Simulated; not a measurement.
Ideal-gas functions of AlH₅SSi₂, SMILES `[SiH3][SiH]1[AlH][S]1` at 500 K and 1 bar, from a frequency run at PBE0-D4/def2-TZVP.

Molar mass 120.26 g/mol, point group C1 (symmetry number 1), electronic degeneracy 1, moments of inertia 105.033, 342.773, 388.259 u Å². Harmonic wavenumbers (cm⁻¹, unscaled): 93, 99, 109, 340, 373, 414, 451, 490, 492, 519, 574, 629, 736, 872, 931, 936, 1973, 2186, 2209, 2219, 2226.

Use S(trans) = R[1.5 ln M + 2.5 ln T − 1.1517]; rotational temperatures θ = 24.2544 K / I; S(rot) = R[ln(√π/σ · √(T³/θAθBθC)) + 1.5]; for each mode x = 1.438777 ν̃/T, S = R[x/(eˣ − 1) − ln(1 − e⁻ˣ)] and H = RT x/(eˣ − 1); 1 cm⁻¹ = 0.0119627 kJ/mol; R = 8.31446 J/(mol·K).

Task: By hand: the entropy, in J/(mol·K).

Result: Translation 179.3. Rotation: θ = 0.2309, 0.0708, 0.0625 K, giving 123.4. Vibration, mode by mode: 19.30, 18.78, 17.99, 8.82, 8.11, 7.33, 6.71, 6.11, 6.09, 5.71, 5.03, 4.43, 3.47, 2.55, 2.23, 2.21, 0.19, 0.11, 0.11, 0.10, 0.10, in all 125.5. Electronic 0.0. Sum 428.2 J/(mol·K).

Task: By hand: H − E and G − E in kJ/mol, counted from the electronic energy.

Result: Zero-point energy ½ × 18871 × 0.0119627 = 112.9; thermal vibration 32.4; translation, rotation and pV give 4 RT = 16.6. H − E = 161.9 kJ/mol, and G − E = 161.9 − 500 × 428.2/1000 = -52.2 kJ/mol.

Vibration gives 29 % of the entropy, 56.1 J/(mol·K) of it from the modes under 150 cm⁻¹: soft modes count most, and the harmonic formula is weakest for them. The sum counts one conformer and one mirror image; others add a mixing term.

Wall times of runs on this molecule (9 atoms): PBE0-D4/def2-TZVP relaxation, 48 s; PBE0-D4/def2-TZVP vibrational analysis, 3.4 min. They ran on 2 threads of Arm Neoverse V1. The hosts were shared, and the program was a development build.
